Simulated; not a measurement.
Species: He+. Configuration: 2p1 (not the ground configuration).

All-electron calculation, scalar-relativistic Kohn-Sham, LDA (Slater exchange, Perdew-Wang correlation), spin-polarised, spherical densities, point nucleus; open shells are filled with parallel spins first. Program: a radial shooting solver on a logarithmic mesh with Libxc functionals.

Energy parts (eV):
| part | energy |
|---|---|
| total | -13.376 |
| kinetic | 13.137 |
| electron-nucleus | -26.739 |
| Hartree | 4.860 |
| exchange-correlation | -4.634 |

Orbitals (lengths in bohr, moments of r in powers of bohr):
orbital  occ.  eigenvalue (eV)   <1/r>    <r>
2p up       1          -9.9804  0.4913  2.543

The highest occupied level is 2p up at -9.980 eV. Summed over all electrons, <r^2> = 7.759 bohr^2, which gives a Langevin (diamagnetic) susceptibility term of -6.15 x 10^-6 cm^3/mol. Spin moment in Bohr magnetons: 1.

Run time: the run behind this needed 0.02 s on one thread (processor not recorded).
